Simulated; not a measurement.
The same path of AlH8N3O (13 atoms, charge 0, multiplicity 1) was run twice with different band settings. Lost on the way: H5–O6. Made: N2–H5.

These are results of an electronic-structure code, RKS PBE0-D4/def2-SVP, not measurements.

Relaxed end points:

```xyz
13
Properties=species:S:1:pos:R:3
Al -0.107 -0.134 -0.229
N 1.484 0.818 0.015
N 0.024 -1.802 0.428
N -1.281 0.284 -1.513
H 0.295 1.317 1.213
O -0.680 1.040 1.297
H 2.322 0.338 0.333
H 1.773 1.494 -0.688
H 0.901 -2.286 0.583
H -0.723 -2.484 0.363
H -1.364 -0.195 -2.402
H -1.883 1.098 -1.504
H -0.761 0.513 2.103
```

```xyz
13
Properties=species:S:1:pos:R:3
Al -0.342 -0.095 0.170
N 1.431 0.897 0.053
N 0.174 -1.828 0.261
N -1.117 0.385 -1.397
H 1.502 1.578 0.809
O -0.803 0.790 1.602
H 2.237 0.274 0.073
H 1.410 1.386 -0.842
H 0.523 -2.254 1.113
H -0.286 -2.548 -0.286
H -1.259 -0.259 -2.167
H -1.844 1.092 -1.435
H -1.627 0.582 2.045
```

Common settings: movable images 5; climbing image yes; spring 5.0 eV/Å²; start path through a guess of the saddle point; force threshold 0.05 eV/Å; iteration limit 60; end points relaxed.

| run | optimiser |
| --- | --- |
| 1 | quadratic models (default) |
| 2 | lbfgs |

(1) What does each run give, and how far can it be trusted?

## Answers

(1) Run 1: converged after 17 iterations, highest image 0.024 eV above the first end. A vibrational analysis at the climbing image gives one clearly imaginary mode, 571i cm⁻¹: a first-order saddle point.
Run 2: not converged after 60 iterations, highest image 0.067 eV above the first end. The band didn't meet its force threshold, so its energies are provisional: the largest band force was still 0.15 eV/Å, and over the last iterations the top stayed at 0.07 eV.
The orbitals stay closed-shell, which can raise the energy where a bond breaks towards radicals; this wasn't checked here.

Timing: 5 timed runs behind this (1 unconverged or failed) lasted 49 s to 14 min of wall time each (median 3 min), on 2 threads of Arm Neoverse V1. For example: PBE0-D4/def2-SVP relaxation (2 runs, 13 atoms), 49 to 52 s each; PBE0-D4/def2-SVP vibrational analysis, 3 min; PBE0-D4/def2-SVP path search (13 atoms), 4.7 min. Launch command: `dft run input.yaml --threads 2 --pin off --max-ram 3072MiB --backend cpu --events-out ev --progress --plain --runs-dir out`. This isn't a like-for-like benchmark. The hosts were shared with other jobs. The program was a development build.
